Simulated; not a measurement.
All-electron atom: Ni IV in [Ar] 3d7.

Calculated with a radial shooting solver on a logarithmic mesh with Libxc functionals: non-relativistic Kohn-Sham, r2SCAN, spin-unpolarised, spherical densities, point nucleus; meta-GGA in the generalised Kohn-Sham scheme.

Energy parts (eV):
part                      energy
total                 -40975.616
kinetic                40947.118
electron-nucleus      -96815.302
Hartree                16575.292
exchange-correlation   -1682.724

Orbitals (lengths in bohr, moments of r in powers of bohr):
| orbital | occ. | eigenvalue (eV) | <1/r> | <r^2> |
|---|---|---|---|---|
| 1s | 2 | -8188.548 | 27.51 | 0.004033 |
| 2s | 2 | -1013.164 | 5.967 | 0.07244 |
| 2p | 6 | -887.8898 | 5.910 | 0.05749 |
| 3s | 2 | -151.2335 | 1.897 | 0.6379 |
| 3p | 6 | -112.2119 | 1.772 | 0.7018 |
| 3d | 7 | -47.4661 | 1.462 | 0.9982 |

The highest occupied level is 3d at -47.466 eV. For comparison, the ionisation energy in NIST's Atomic Spectra Database is 54.9 eV (semi-empirical). In exact Kohn-Sham theory the highest level is minus the ionisation energy, but local and semilocal functionals leave it too shallow, through self-interaction and a potential that decays too fast; potentials with the right tail come closer. Virial ratio -V/T = 2.00070. Summed over all electrons, <r^2> = 12.97 bohr^2, which gives a Langevin (diamagnetic) susceptibility term of -10.3 x 10^-6 cm^3/mol. The density falls to 0.001 e/bohr^3 at r = 2.65 bohr.

Beside tabulated values, note that spin-unpolarised runs miss the spin-polarisation part of the exchange energy of open shells.

The run behind this took 0.06 s on one thread (processor not recorded).
